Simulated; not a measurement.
Ionisation ladder of phosphorus, from P I to P XV. Each ion is in the ground configuration listed by NIST, and IE = E(next ion) - E(this ion), with E = 0 for the bare nucleus. Calculated with a radial shooting solver on a logarithmic mesh with Libxc functionals: scalar-relativistic Kohn-Sham, BLYP, spin-polarised, spherical densities, finite nucleus; open shells are filled with parallel spins first; Fermi nuclear charge, rms radius 3.1889 fm.

| species | configuration | E (hartree) | IE, Delta-SCF (eV) | -e(HOMO) (eV) | HOMO | <r> HOMO (bohr) | IE, NIST (eV) | kind | error (eV) |
|---|---|---|---|---|---|---|---|---|---|
| P I | [Ne] 3s2 3p3 | -342.13386 | 10.227 | 5.957 | 3p up | 2.33 | 10.487 | exp. | -0.260 |
| P II | [Ne] 3s2 3p2 | -341.75804 | 19.627 | 14.732 | 3p up | 2.12 | 19.769 | semi-emp. | -0.142 |
| P III | [Ne] 3s2 3p1 | -341.03675 | 29.978 | 24.684 | 3p up | 1.96 | 30.203 | exp. | -0.225 |
| P IV | [Ne] 3s2 | -339.93508 | 51.500 | 45.585 | 3s | 1.67 | 51.444 | exp. | +0.056 |
| P V | [Ne] 3s1 | -338.04248 | 65.977 | 59.624 | 3s up | 1.59 | 65.025 | exp. | +0.952 |
| P VI | [Ne] | -335.61786 | 220.92 | 199.97 | 2p | 0.479 | 220.43 | semi-emp. | +0.5 |
| P VII | [He] 2s2 2p5 | -327.49921 | 264.22 | 242.27 | 2p down | 0.460 | 263.6 | semi-emp. | +0.6 |
| P VIII | [He] 2s2 2p4 | -317.78947 | 309.11 | 286.48 | 2p down | 0.444 | 309.6 | semi-emp. | -0.5 |
| P IX | [He] 2s2 2p3 | -306.42972 | 373.63 | 347.96 | 2p up | 0.422 | 372.3 | semi-emp. | +1.3 |
| P X | [He] 2s2 2p2 | -292.69921 | 426.18 | 399.66 | 2p up | 0.409 | 424.4 | semi-emp. | +1.8 |
| P XI | [He] 2s2 2p1 | -277.03751 | 479.70 | 452.92 | 2p up | 0.396 | 479.44 | semi-emp. | +0.3 |
| P XII | [He] 2s2 | -259.40903 | 557.98 | 537.15 | 2s | 0.444 | 560.6 | semi-emp. | -2.6 |
| P XIII | [He] 2s1 | -238.90369 | 613.57 | 591.62 | 2s up | 0.434 | 611.74 | theory | +1.8 |
| P XIV | [He] | -216.35526 | 2817.9 | 2727.6 | 1s | 0.102 | 2816.9 | theory | +1.0 |
| P XV | 1s1 | -112.79995 | 3069.4 | 2975.4 | 1s up | 0.0997 | 3069.8 | theory | -0.4 |

Reference values: NIST Atomic Spectra Database (exp. = measured, semi-emp. = semi-empirical, theory = theoretical value adopted there). The ionisation energy per charge of the ion left behind rises most, in proportion, at P XIV ([He]), from 47.198 to 201.28 eV. Against the entries that are not theoretical the mean signed error is -0.1 % and the largest -2.5 %. Open shells are spherical and high-spin; term and fine-structure splittings are not resolved.

Time and hardware: 15 timed runs behind this took 0.04 to 4 s of wall time each (median 0.1 s), on one thread (processor not recorded).
